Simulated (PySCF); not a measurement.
## Radial density of Rf⁵⁸⁺ (rutherfordium, charge +58)

UHF, [Kr] 4d10, closed-shell 1S. Calculation: PySCF 2.14, in an even-tempered Gaussian basis (18 s from 8.9 bohr⁻², ratio 2.5; 14 p from 12 bohr⁻², ratio 2.5; 8 d from 12 bohr⁻², ratio 2.5; 4 f from 55 bohr⁻², ratio 2.7; 3 g from 83 bohr⁻², ratio 2.7); the spin-free X2C one-electron Hamiltonian (Gaussian nucleus).

| r (bohr) | 4πr²ρ (e/bohr) |
| --- | --- |
| 0.0114 | 139.7 |
| 0.0192 | 152.9 |
| 0.0323 | 212.4 |
| 0.0543 | 172.5 |
| 0.0913 | 198.7 |
| 0.154 | 105.2 |
| 0.258 | 98.78 |
| 0.435 | 13.72 |
| 0.731 | 0.03662 |

Densities and radii are taken from the X2C orbitals without a picture-change correction, which distorts them close to the nucleus.

Spin-orbit coupling, which splits the p, d and f shells strongly at this Z, is absent.
